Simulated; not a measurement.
Reactions of CH6O2Sn, SMILES `[CH3][SnH]([OH])[OH]`.

Gas-phase electronic energies from the program, PBE0-D4/def2-TZVP geometries. CCSD(T)/CBS adds triple-zeta CCSD(T) − MP2 to the extrapolated MP2 energy (def2 sets, frozen cores). This one scheme is used for every species. DFT in def2-TZVPP. Elements past krypton have def2 core potentials. For Br, Ge, In, Sn outer-core shells are correlated without core-valence functions, which leaves a few kJ/mol of doubt a bond. Scalar relativity is left out up to krypton. One conformer a species, not always the lowest. Close contacts that the SMILES don't draw, and that count in the energies: Cl···Al 2.53 Å in `[AlH2][SiH2][SiH2]Cl`.

| reaction | CCSD(T)/CBS(def2) (kJ/mol) |
| --- | --- |
| `[CH3][SnH]([OH])[OH]` + `NB(F)Cl` → `[OH][SnH]([OH])[Cl]` + `CB(N)F` | -28 |
| `[CH3][SnH]([OH])[OH]` + `CNB[SiH3]` → `CN(C)B[SiH3]` + `[OH][SnH2][OH]` | ? |
| `[CH3][SnH]([OH])[OH]` + `[AlH2][SiH2][SiH2]Cl` → `[CH3][SnH]([OH])[AlH2]` + `O[SiH2][SiH2]Cl` | -42 |
| `[CH3][SnH]([OH])[OH]` + `[CH3][In]([Br])[Br]` → `[CH3][SnH]([OH])[Br]` + `[CH3][In]([OH])[Br]` | 16 |
| `[CH3][SnH]([OH])[OH]` + `C[SiH](N)S` → `[CH3][SnH]([OH])[SH]` + `C[SiH](N)O` | -80 |
| `[CH3][SnH]([OH])[OH]` + `[AlH3]` → `[CH3][SnH]([OH])[AlH2]` + H₂O | -6 |
| `[CH3][SnH]([OH])[OH]` + `C[O][GeH]([NH2])[Cl]` → `C[NH][GeH]([Cl])[O]C` + `[OH][SnH2][OH]` | 80 |
| `[CH3][SnH]([OH])[OH]` + `NC[SiH2]N` → `[OH][SnH2][OH]` + `CN[SiH2]CN` | ? |
| `[CH3][SnH]([OH])[OH]` + `O[SiH2][SiH](O)F` → `[OH][SnH]([OH])[OH]` + `C[SiH](F)[SiH2]O` | 68 |
| `[CH3][SnH]([OH])[OH]` + `B[CH2][Zn][CH3]` → `[BH2][SnH]([OH])[OH]` + `C[CH2][Zn][CH3]` | ? |

Problem. Fill in the missing values. (Best estimate.)

Solution. The calculation gave: `[CH3][SnH]([OH])[OH]` + `CNB[SiH3]` → `CN(C)B[SiH3]` + `[OH][SnH2][OH]`: +66.4 kJ/mol; `[CH3][SnH]([OH])[OH]` + `NC[SiH2]N` → `[OH][SnH2][OH]` + `CN[SiH2]CN`: +85.2 kJ/mol; `[CH3][SnH]([OH])[OH]` + `B[CH2][Zn][CH3]` → `[BH2][SnH]([OH])[OH]` + `C[CH2][Zn][CH3]`: +126.8 kJ/mol.

Largest T1 diagnostic: 0.014, for `[OH][SnH]([OH])[OH]`.

Wall-clock times of runs on species here (3 to 15 atoms): PBE0-D4/def2-TZVPP single point (28 runs), 0.2 to 11 s each on 2 to 4 threads, plus one NVIDIA H100 GPU for one of the runs; PBE0-D4/def2-TZVP vibrational analysis (19 runs), 0.8 s to 11 min each on 2 to 4 threads, plus one NVIDIA H100 GPU for 2 of the runs. They ran on various AMD EPYC, Arm Neoverse and Intel Xeon processors (where recorded). Some hosts and some GPUs were shared with other jobs. The program was a development build.
